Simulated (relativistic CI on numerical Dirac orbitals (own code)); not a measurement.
# Energy levels of Fm²¹⁺

These numbers are calculated, not measured: Dirac-Coulomb-Breit CI, orbitals from a KLI potential per configuration, model QED (radiative potential, 1s self-energy scaled to tabulated hydrogen-like ionisation energies), unscaled Slater integrals (own radial code, finite nucleus).

Configurations in the expansion (outside the closed core [Xe] 4f14): 5d10 6s, 5d10 5f, 5d10 6p, 5d10 6d, 5d9 6s 5f, 5d10 6f, 5d9 6s2, 5d10 6g, 5d10 5g, 5d9 6s 5g, 5d10 7s. Double excitations out of closed p, d and f shells are left out; levels of such configurations are missing from the list, as are those of other unlisted configurations, and high levels can miss mixing partners.

The lowest level is 5d10 6s 2S_1/2, with 100 % of that term; Hund's rules for 5d10 6s give 2S with J = 1/2, in agreement.

| No. | Configuration | Term | J | E (cm⁻¹) | % | jj configuration (%) |
| --- | --- | --- | --- | --- | --- | --- |
| 1 | 5d10 6s | 2S | 1/2 | 0 | 100 | 6s (100) |
| 2 | 5d10 5f | 2F° | 5/2 | 115640 | 100 | 5f5/2 (100) |
| 3 | 5d10 5f | 2F° | 7/2 | 142175 | 100 | 5f7/2 (100) |
| 4 | 5d10 6p | 2P° | 1/2 | 270433 | 99 | 6p1/2 (99) |
| 5 | 5d10 6p | 2P° | 3/2 | 551769 | 99 | 6p3/2 (99) |
| 6 | 5d10 6d | 2D | 3/2 | 972517 | 100 | 6d3/2 (100) |
| 7 | 5d10 6d | 2D | 5/2 | 1020406 | 99 | 6d5/2 (99) |
| 8 | 5d9 6s2 | 2D | 5/2 | 1089053 | 99 | 5d5/2^5 (99) |
| 9 | 5d9 6s 5f | 4P° | 1/2 | 1129934 | 92 | 5d5/2^5 6s 5f5/2 (98) |
| 10 | 5d9 6s 5f | 4P° | 3/2 | 1143196 | 76 | 5d5/2^5 6s 5f5/2 (85) |
| 11 | 5d9 6s 5f | 2P° | 1/2 | 1156412 | 76 | 5d5/2^5 6s 5f5/2 (94) |
| 12 | 5d9 6s 5f | 4D° | 5/2 | 1165545 | 45 | 5d5/2^5 6s 5f5/2 (76) |
| 13 | 5d9 6s 5f | 4H° | 11/2 | 1168228 | 59 | 5d5/2^5 6s 5f5/2 (93) |
| 14 | 5d9 6s 5f | 2H° | 9/2 | 1171645 | 48 | 5d5/2^5 6s 5f5/2 (99) |
| 15 | 5d9 6s 5f | 2D° | 3/2 | 1176324 | 28 | 5d5/2^5 6s 5f5/2 (94) |
| 16 | 5d9 6s 5f | 4H° | 13/2 | 1180624 | 100 | 5d5/2^5 6s 5f7/2 (100) |
| 17 | 5d9 6s 5f | 4F° | 7/2 | 1180720 | 51 | 5d5/2^5 6s 5f5/2 (88) |
| 18 | 5d9 6s 5f | 4F° | 5/2 | 1187095 | 40 | 5d5/2^5 6s 5f5/2 (61) |
| 19 | 5d9 6s 5f | 4G° | 9/2 | 1188875 | 39 | 5d5/2^5 6s 5f5/2 (90) |
| 20 | 5d9 6s 5f | 2G° | 7/2 | 1193147 | 44 | 5d5/2^5 6s 5f5/2 (92) |
| 21 | 5d9 6s 5f | 2D° | 3/2 | 1196219 | 50 | 5d5/2^5 6s 5f7/2 (94) |
| 22 | 5d9 6s 5f | 2D° | 5/2 | 1198258 | 46 | 5d5/2^5 6s 5f5/2 (57) |
| 23 | 5d9 6s 5f | 2H° | 11/2 | 1198917 | 86 | 5d5/2^5 6s 5f7/2 (93) |
| 24 | 5d9 6s 5f | 4F° | 9/2 | 1208569 | 53 | 5d5/2^5 6s 5f7/2 (92) |
| 25 | 5d9 6s 5f | 4G° | 11/2 | 1215726 | 81 | 5d5/2^5 6s 5f7/2 (100) |
| 26 | 5d9 6s 5f | 2F° | 7/2 | 1219426 | 53 | 5d5/2^5 6s 5f7/2 (98) |
| 27 | 5d9 6s2 | 2D | 3/2 | 1223074 | 100 | 5d3/2^3 5d5/2^6 (100) |
| 28 | 5d9 6s 5f | 2F° | 7/2 | 1226591 | 51 | 5d5/2^5 6s 5f7/2 (81) |
| 29 | 5d9 6s 5f | 2G° | 9/2 | 1229994 | 64 | 5d5/2^5 6s 5f7/2 (96) |
| 30 | 5d9 6s 5f | 2F° | 5/2 | 1231483 | 41 | 5d5/2^5 6s 5f7/2 (94) |
| 31 | 5d9 6s 5f | 4D° | 1/2 | 1245544 | 74 | 5d5/2^5 6s 5f7/2 (50) |
| 32 | 5d9 6s 5f | 4D° | 3/2 | 1251167 | 43 | 5d5/2^5 6s 5f7/2 (45) |
| 33 | 5d10 5g | 2G | 7/2 | 1268930 | 100 | 5g7/2 (100) |
| 34 | 5d10 5g | 2G | 9/2 | 1269051 | 100 | 5g9/2 (100) |
| 35 | 5d9 6s 5f | 4H° | 7/2 | 1295423 | 76 | 5d3/2^3 5d5/2^6 6s 5f5/2 (96) |
| 36 | 5d9 6s 5f | 2H° | 9/2 | 1304413 | 42 | 5d3/2^3 5d5/2^6 6s 5f5/2 (94) |
| 37 | 5d9 6s 5f | 2D° | 5/2 | 1307229 | 49 | 5d3/2^3 5d5/2^6 6s 5f5/2 (56) |
| 38 | 5d9 6s 5f | 2D° | 3/2 | 1307573 | 46 | 5d3/2^3 5d5/2^6 6s 5f5/2 (94) |
| 39 | 5d9 6s 5f | 4D° | 5/2 | 1320829 | 34 | 5d3/2^3 5d5/2^6 6s 5f7/2 (58) |
| 40 | 5d9 6s 5f | 2D° | 3/2 | 1327514 | 33 | 5d3/2^3 5d5/2^6 6s 5f7/2 (91) |
| 41 | 5d9 6s 5f | 4G° | 5/2 | 1331883 | 62 | 5d3/2^3 5d5/2^6 6s 5f5/2 (91) |
| 42 | 5d9 6s 5f | 2H° | 11/2 | 1334828 | 58 | 5d3/2^3 5d5/2^6 6s 5f7/2 (99) |
| 43 | 5d9 6s 5f | 4G° | 7/2 | 1336280 | 46 | 5d3/2^3 5d5/2^6 6s 5f5/2 (66) |
| 44 | 5d9 6s 5f | 2H° | 9/2 | 1338911 | 62 | 5d3/2^3 5d5/2^6 6s 5f7/2 (94) |
| 45 | 5d9 6s 5f | 2F° | 7/2 | 1349289 | 52 | 5d3/2^3 5d5/2^6 6s 5f7/2 (71) |

Energies count from the lowest computed level; ° marks odd parity. Filled j subshells are mostly left out of the jj labels.

The mean weight of the leading LS term, summed over parents, in these 45 levels is 67 %, and that of the leading jj configuration (from the same eigenvectors) 88 %, so jj coupling describes them better and the LS labels are nominal.

At this charge transitions that keep the count of f electrons are usually good to a few per cent. Levels that differ in their count of f electrons can be misplaced by several ten thousand cm⁻¹, since the correlation energy of f electrons is missing or only estimated; rates across such gaps can be off by orders of magnitude.

LS names give the leading component of a level, which can be under half, so a name can repeat, a term be missing and a line seem to break the LS rules.

The calculation behind this took 1.1 s of wall time on one thread of Intel Xeon Platinum 8375C (Ice Lake). The host was shared with other jobs, which can slow a run.
